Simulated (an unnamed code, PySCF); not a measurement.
One recipe, two programs

Each step was found twice, by two independent programs: unnamed code (Cholesky-factored integrals) and PySCF 2.14 (density fitting with its default auxiliary sets, JK sets also for MP2 and CCSD(T)), each with its own PBE0-D4/def2-TZVP structures. Gas-phase electronic energies, without zero-point energy, by CCSD(T) at an estimated basis limit (MP2 extrapolated from triple and quadruple zeta, plus CCSD(T) − MP2 in triple zeta); def2-TZVPP and QZVPP, frozen cores, on PBE0-D4/def2-TZVP structures. Extrapolation: Hartree–Fock as exp(−7.88 √X), correlation as X^−2.97. Barriers and step energies count from each program's own start structure, in kcal/mol.

| step | barrier, the unnamed code | barrier, PySCF | step energy, the unnamed code | step energy, PySCF |
| --- | --- | --- | --- | --- |
| GeH₄ + PH₃ → GePH₅ ([PH2][GeH3]) + H₂ | 64.23 | 63.93 | -0.29 | -0.39 |
| BHF₂ ([F][BH][F]) + CH₃N ([CH2][NH]) → CH₄BF₂N ([CH3][NH][B]([F])[F]) | 37.36 | 37.26 | -39.37 | -39.63 |
| C₂H₂ (C#C) + AlH₃ → C₂H₅Al ([CH2][CH][AlH2]) | 11.30 | 11.26 | -37.17 | -37.08 |
| BH₃SO ([OH][BH][SH]) → BHO ([BH][O]) + H₂S | 50.26 | 49.64 | 25.90 | 25.48 |
| CH₄AlF ([CH3][AlH][F]) + H₂S → CH₄AlFS ([CH3][Al]([F])[SH]) + H₂ | 15.31 | 15.39 | -13.42 | -13.41 |

(1) Where do the two programs differ most in the barrier, and how do such differences compare with 1 kcal/mol (0.043 eV)?

T1 diagnostic: at most 0.019. The filled d shells of Ge are correlated in sets not built for that, so values that involve them are less sure.

Answers

(1) For BH₃SO ([OH][BH][SH]) → BHO ([BH][O]) + H₂S, by 0.62 kcal/mol. All differences lie under 1 kcal/mol.

Labels in which every atom is bracketed show which atoms are joined, not bond orders.

Wall times with 6 to 10 atoms in the input, where recorded: CCSD(T)/def2-TZVPP in the unnamed code (15 runs), 12 to 84 s each on 2 to 4 threads. They ran on various AMD EPYC, Arm Neoverse and Intel Xeon processors (where recorded). Each time covers all that its run computed. Some hosts were shared, and the unnamed code was a development build.
